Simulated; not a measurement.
Reaction: BHSeCl (SMILES B(Cl)[Se], doublet) → BHSeCl (SMILES Cl[B][SeH], doublet)
Each species at its own B3LYP-D3(BJ)/def2-TZVP minimum.

Total energies in hartree. Radicals and triplets start from unrestricted determinants; spin-orbit coupling is neglected. Cores are frozen in correlated methods (noble-gas shells, and filled d and f shells in the p block). No relativity.

```tsv
species	HF/def2-TZVPP	CCSD(T)/def2-TZVPP	HF/def2-QZVPP	CCSD(T)/def2-QZVPP	CCSD(T)/def2-SVP	CCSDT(Q)/def2-SVP
1: BHSeCl (SMILES ClB[Se], doublet)	-2884.67963	-2885.15011	-2884.74043	-2885.24757	-2884.55328	-2884.55498
2: BHSeCl (SMILES Cl[B][SeH], doublet)	-2884.63370	-2885.10898	-2884.69453	-2885.20727	-2884.51103	-2884.51290
```

Problem. Work out the isomerisation energy (electronic) in kcal/mol: take Hartree-Fock from def2-QZVPP, extrapolate the CCSD(T) correlation energy as X^-3 (X = 3, 4), and add CCSDT(Q) - CCSD(T) in def2-SVP. 1 hartree = 627.51 kcal/mol.

Solution. 
Species 1: correlation (64·(-0.50714) - 27·(-0.47048))/37 = -0.53389; step -0.00170; E1 = -2884.74043 + (-0.53389) + (-0.00170) = -2885.27602
Species 2: correlation (64·(-0.51274) - 27·(-0.47528))/37 = -0.54008; step -0.00187; E2 = -2884.69453 + (-0.54008) + (-0.00187) = -2885.23648
-1·E1 +1·E2 = 0.03954 hartree = 24.8 kcal/mol.
